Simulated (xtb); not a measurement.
C2H5O2, SMILES OC(=[OH+])C, charge +1. All values are semi-empirical tight-binding results from xtb (GFN2-xTB unless named), good for trends rather than for accurate numbers. Geometry: GFN2-xTB. The isomer is the one that the SMILES or the coordinates give; other isomers of the formula were not compared. Other conformers were not sampled.

```json
{
  "orbital_gap": "5.16 eV",
  "zero_point_energy": "44.0 kcal/mol",
  "G − E(el) at 298.15 K (modified RRHO)": "26.8 kcal/mol",
  "static polarisability (D4 model)": "33.5 bohr³",
  "solvation energy, GFN2-xTB/ALPB(water)": "-71.7 kcal/mol",
  "solvation energy, GFN2-xTB/ALPB(benzene)": "-47.4 kcal/mol"
}
```

Computed IR lines (harmonic; lines under 4 % of the strongest left out, lines within 3 cm⁻¹ merged):
ν (cm⁻¹): 514 (w), 654 (m), 758 (s), 924 (w), 987 (w), 996 (w), 1077 (m), 1101 (m), 1336 (m), 1375 (w), 1390 (w), 1464 (vs), 1532 (vs), 2963 (w), 3275 (m), 3359 (m) (against the strongest line: vs over 80 %, s over 45 %, m over 15 %, w over 4 %, vw less)
